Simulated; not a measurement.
Values are calculated unless marked as measured or tabulated.
Task: The mean radii <r> (bohr) of the occupied orbitals of an atom or ion are listed with their occupations. Level of theory: scalar-relativistic Kohn-Sham, HCTH/407, spin-polarised, spherical densities, finite nucleus; Fermi nuclear charge, rms radius of each element as measured or else 0.836 A^(1/3) + 0.57 fm (a radial shooting solver on a logarithmic mesh with Libxc functionals).

orbital  occ.      <r>
1s up       1  0.01162
1s down     1  0.01162
2s up       1  0.04871
2s down     1  0.04871
2p up       3  0.04691
2p down     3  0.04691
3s up       1   0.1261
3s down     1   0.1261
3p up       3   0.1328
3p down     3   0.1328
3d up       5   0.1215
3d down     5   0.1215
4s up       1   0.2702
4s down     1   0.2702
4p up       3   0.2958
4p down     3   0.2958
4d up       5   0.3053
4d down     5   0.3053
4f up       7   0.2940
4f down     7   0.2940
5s up       1   0.5451
5s down     1   0.5451
5p up       3   0.6205
5p down     3   0.6205
5d up       5   0.7148
5d down     5   0.7148
6s up       1    1.204
6s down     1    1.203
6p up       3    1.555
6p down     3    1.554
5f up       7    1.044
5f down     7    1.046
7s up       1    3.379

Name the element and its charge. Open shells, if any, are filled with parallel spins first.

Result: Z = 102, nobelium, charge +1: No+ in [Rn] 5f14 7s1. The 1s radius gives Z: for a bare nucleus <r> = (2 gamma + 1)/(2Z) with gamma = sqrt(1 - (Z/c)^2), 0.01145 bohr for Z = 102, and screening makes it slightly larger (0.01162 here). The occupations add up to 101, and the charge is Z minus that.

Timing: the run behind this needed 0.52 s of wall time on one thread (processor not recorded).
